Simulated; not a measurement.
Pu55+, 39 electrons, occupied as [Kr] 4d3 (the NIST ground configuration). Calculated with a radial shooting solver on a logarithmic mesh with Libxc functionals: Dirac Kohn-Sham, PBE, spin-unpolarised, spherical densities, finite nucleus; open shells fill j = l - 1/2 first; Fermi nuclear charge, rms radius 5.8948 fm.

Spin-orbit splittings of the eigenvalues, e(l+1/2) - e(l-1/2), with zeta = 2 splitting/(2l+1) and mean radii in bohr:

shell  occ.  splitting (eV)  zeta (eV)  <r> j=l-1/2  <r> j=l+1/2
2p        6            4265       2843      0.04410      0.05458
3p        6            1017      677.8       0.1320       0.1499
3d       10           205.8      82.32       0.1289       0.1341
4p        6           335.8      223.9       0.2793       0.3058
4d        3           68.25      27.30       0.2924       0.2995

Timing: the run behind this needed 0.1 s of wall time on one thread (processor not recorded).
